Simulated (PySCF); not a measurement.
Gas-phase reaction: 2 H₂CSiH₂ + CH₂FCF₃ + 2 F₂ → 2 CH₃SiF₃ + 2 CH₂F

Energies from PySCF, thermal terms from the rigid-rotor harmonic-oscillator model, ideal gas at 1 bar. † marks an energy on the PBE0/def2-TZVP geometry and frequencies. MP2 freezes the core. Open shells (unrestricted): CH₂F (multiplicity 2); the rest are closed-shell singlets. H₂CSiH₂, CH₂F: computed as isolated molecules; such fragments, hydroxides, amides, oligomers or adducts are transient or little studied in the gas. MP2 isn't extrapolated to the basis-set limit.

| level | ΔH°(298 K), kJ |
|---|---|
| BLYP/def2-TZVP† | ? |
| MP2/def2-TZVPP† | -2150 |
| PBE0/def2-SVP† | ? |
| r2SCAN/def2-TZVP† | -2086 |
| LDA/def2-TZVP† | -1971 |
| ωB97X-V/def2-TZVP† | ? |

Q: Complete the blanks.

A: 
- BLYP/def2-TZVP†, ΔH°(298 K), kJ: -1953
- PBE0/def2-SVP†, ΔH°(298 K), kJ: -1907
- ωB97X-V/def2-TZVP†, ΔH°(298 K), kJ: -2061
